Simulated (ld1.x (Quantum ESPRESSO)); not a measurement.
Pseudopotential generation for Rb: PAW, PBE, scalar-relativistic.

ld1.x (Quantum ESPRESSO) 7.5 was run on this input:

```
&input
   title='Rb', zed=37., rel=1, dft='PBE', iswitch=3,
   config='[Kr] 4d1 5s0 5p0',
   nld=3, rlderiv=4.65, eminld=-4.0, emaxld=5.0, deld=0.02
 /
 &inputp
   pseudotype=3, lpaw=.true., tm=.true., lloc=-1, rcloc=3.30,
   nlcc=.true., new_core_ps=.true., rcore=1.85,
   which_augfun='BESSEL', rmatch_augfun=1.50,
   file_pseudopw='Rb.UPF', file_wfcaegen='ae.wfc', file_wfcncgen='nc.wfc', file_beta='beta', file_chi='chi', file_wfcusgen='us.wfc'
 /
6
4S  1  0   2.00   0.00  1.90  2.20  0.0
5S  2  0   0.00   0.00  1.90  2.20  0.0
4P  2  1   6.00   0.00  2.60  3.50  0.0
5P  3  1   0.00   0.00  2.60  3.50  0.0
4D  3  2   1.00   0.00  3.15  4.30  0.0
4D  3  2   0.00   1.35  3.15  4.30  0.0
 &test
   configts(1)='4s2 4p6 4d1 5s0 5p0'
 /
```

Command:

```bash
ld1.x < Rb.in > Rb.out
```

Resulting log (shortened: banner, matrices, multipoles, cross overlaps and the repeated all-electron block are left out):

```
Program LD1 v.7.5
     --------------------------- All-electron run ----------------------------

     Rb
     scalar relativistic calculation

     atomic number is 37.00
     dft =PBE   lsd =0 sic =0 latt =0  beta=0.20 tr2=1.0E-14
     Exchange-correlation= PBE
                           (   1   4   3   4   0   0   0)
     mesh =1219 r(mesh) = 100.89517 a.u. xmin = -7.00 dx = 0.01250
     1 Ry =  13.60569312 eV, c = 137.03599908

     n l     nl                  e(Ry)          e(Ha)          e(eV)
     1 0     1S 1( 2.00)     -1105.0619      -552.5309    -15035.1329
     2 0     2S 1( 2.00)      -147.6968       -73.8484     -2009.5174
     2 1     2P 1( 6.00)      -130.9398       -65.4699     -1781.5270
     3 0     3S 1( 2.00)       -21.9964       -10.9982      -299.2765
     3 1     3P 1( 6.00)       -16.6217        -8.3109      -226.1503
     4 0     4S 1( 2.00)        -2.4339        -1.2170       -33.1150
     4 1     4P 1( 6.00)        -1.2627        -0.6313       -17.1798
     3 2     3D 1(10.00)        -7.7346        -3.8673      -105.2345
     4 2     4D 1( 1.00)        -0.0460        -0.0230        -0.6254
     5 0     5S 1( 0.00)        -0.2104        -0.1052        -2.8632
     5 1     5P 1( 0.00)        -0.0974        -0.0487        -1.3249

     final scf error:  6.2E-15 reached in  38 iterations

     Etot =   -5962.232612 Ry,   -2981.116306 Ha,  -81120.307241 eV

     Ekin =    6106.304361 Ry,    3053.152180 Ha,   83080.503248 eV
     Encl =  -14365.580845 Ry,   -7182.790423 Ha, -195453.684513 eV
     Eh   =    2498.325366 Ry,    1249.162683 Ha,   33991.448248 eV
     Exc  =    -201.281493 Ry,    -100.640746 Ha,   -2738.574224 eV

     normalization and overlap integrals

     s(1S/1S) =  1.000000  <r> =   0.0403  <r2> =    0.0022  r(max) =   0.0264
     s(2S/2S) =  1.000000  <r> =   0.1778  <r2> =    0.0373  r(max) =   0.1498
     s(2P/2P) =  1.000000  <r> =   0.1551  <r2> =    0.0294  r(max) =   0.1196
     s(3S/3S) =  1.000000  <r> =   0.5105  <r2> =    0.2994  r(max) =   0.4500
     s(3P/3P) =  1.000000  <r> =   0.5187  <r2> =    0.3145  r(max) =   0.4444
     s(4S/4S) =  1.000000  <r> =   1.4554  <r2> =    2.4163  r(max) =   1.2543
     s(4P/4P) =  1.000000  <r> =   1.7235  <r2> =    3.4486  r(max) =   1.4213
     s(3D/3D) =  1.000000  <r> =   0.5253  <r2> =    0.3381  r(max) =   0.3922
     s(4D/4D) =  1.000000  <r> =   7.8788  <r2> =   78.7498  r(max) =   6.9524
     s(5S/5S) =  1.000000  <r> =   5.1328  <r2> =   30.5635  r(max) =   4.1127
     s(5P/5P) =  1.000000  <r> =   7.6820  <r2> =   67.7192  r(max) =   6.5311

     ------------------------ End of All-electron run ------------------------

     --------------------- Generating PAW atomic setup --------------------

      Generating local potential from pseudized AE potential:
      Matching radius rcloc =   3.3000

      Local pseudo, rcloc= 3.284 Estimated cut-off energy=     2.23 Ry

      Computing core charge for nlcc:

       r > 1.87 : true rho core
      Core charge pseudized with two Bessel functions
      Integrated core pseudo-charge :   0.47
      Wfc-us  4S rcutus= 2.201  Estimated cut-off energy=    11.01 Ry
      Wfc-us  5S rcutus= 2.201  Estimated cut-off energy=    21.84 Ry
      Wfc-us  4P rcutus= 3.540  Estimated cut-off energy=     6.99 Ry
      Wfc-us  5P rcutus= 3.540  Estimated cut-off energy=    13.23 Ry
      Wfc-us  4D rcutus= 4.324  Estimated cut-off energy=     5.90 Ry
      Wfc-us  4D rcutus= 4.324  Estimated cut-off energy=     6.41 Ry

     Required augmentation: BESSEL   radius:    1.500000
     Suggested rho cutoff for augmentation:  43.37 Ry

     Estimated PAW energy = -239.691507 Ryd

     ------------------- End of pseudopotential generation -------------------

     Computing logarithmic derivative in   4.63136
     Computing logarithmic derivative in   4.63136
     Computing the partial wave expansion
     R is outside the sphere for l=    0 j= 0.00
     R is outside the sphere for l=    0 j= 0.00
     R is outside the sphere for l=    1 j= 0.00
     R is outside the sphere for l=    1 j= 0.00
     R is outside the sphere for l=    2 j= 0.00
     R is outside the sphere for l=    2 j= 0.00

     ---------------------- Testing the pseudopotential ----------------------

     Rb
     scalar relativistic calculation

     atomic number is 37.00   valence charge is  9.00
     dft = SLA  PW   PBX  PBC   lsd =0 sic =0 latt =0  beta=0.20 tr2=1.0E-14
     mesh =1219 r(mesh) = 100.89517 xmin = -7.00 dx = 0.01250

     n l     nl             e AE (Ry)        e PS (Ry)    De AE-PS (Ry)
     1 0     4S   1( 2.00)       -2.43391       -2.43391       -0.00000
     2 1     4P   1( 6.00)       -1.26269       -1.26269       -0.00000
     3 2     4D   1( 1.00)       -0.04597       -0.04597        0.00000
     2 0     5S   1( 0.00)       -0.21044       -0.21044        0.00000
     3 1     5P   1( 0.00)       -0.09738       -0.09738        0.00000

     eps = 1.0E-17  iter =  6

     Etot =   -5962.232612 Ry,   -2981.116306 Ha,  -81120.307241 eV
     Etotps =  -239.691498 Ry,    -119.845749 Ha,   -3261.168972 eV

     Ekin =      75.084418 Ry,      37.542209 Ha,    1021.575552 eV
     Encl =    -151.340974 Ry,     -75.670487 Ha,   -2059.098848 eV
     Ehrt =      37.846559 Ry,      18.923279 Ha,     514.928662 eV
     Ecxc =    -201.281501 Ry,    -100.640751 Ha,   -2738.574338 eV
     (Ecc =      -0.300955 Ry,      -0.150478 Ha,      -4.094705 eV)

     ---------------------- End of pseudopotential test ----------------------
```

Generation and configuration tests took about 1.9 s on one core of a shared server CPU.
